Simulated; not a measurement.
Q: Charge is removed step by step from the 3p down level of neutral argon, starting from [Ne] 3s2 3p(up 3, down 3). All-electron calculation, scalar-relativistic Kohn-Sham, r2SCAN, spin-polarised, spherical densities, finite nucleus; meta-GGA in the generalised Kohn-Sham scheme; Fermi nuclear charge, rms radius 3.4274 fm. Program: a radial shooting solver on a logarithmic mesh with Libxc functionals. At the starting occupation the eigenvalue is -10.711 eV. Estimate the energy to remove one whole electron from this level, the eigenvalue at the end, and how far E(n) bends from a straight line.

A: Delta-SCF 16.156 eV; final eigenvalue -21.806 eV; the deviation from the straight line is -1.388 eV at 0.5 electron removed, the largest on the grid computed. Slater's transition state (half an electron removed) gives 16.106 eV. Integrating minus the eigenvalue over the occupation (Janak's theorem) gives 16.157 eV. In this scalar-relativistic scheme the density is built from large components alone, so the theorem holds only approximately. The mean slope of the eigenvalue, de/dn, is 11.1 eV per electron. Ionisation energy of Ar in the NIST Atomic Spectra Database: 15.760 eV (measured).

Run times: 11 timed runs behind this needed 0.11 to 0.15 s of wall time each (median 0.13 s), on one thread (processor not recorded).
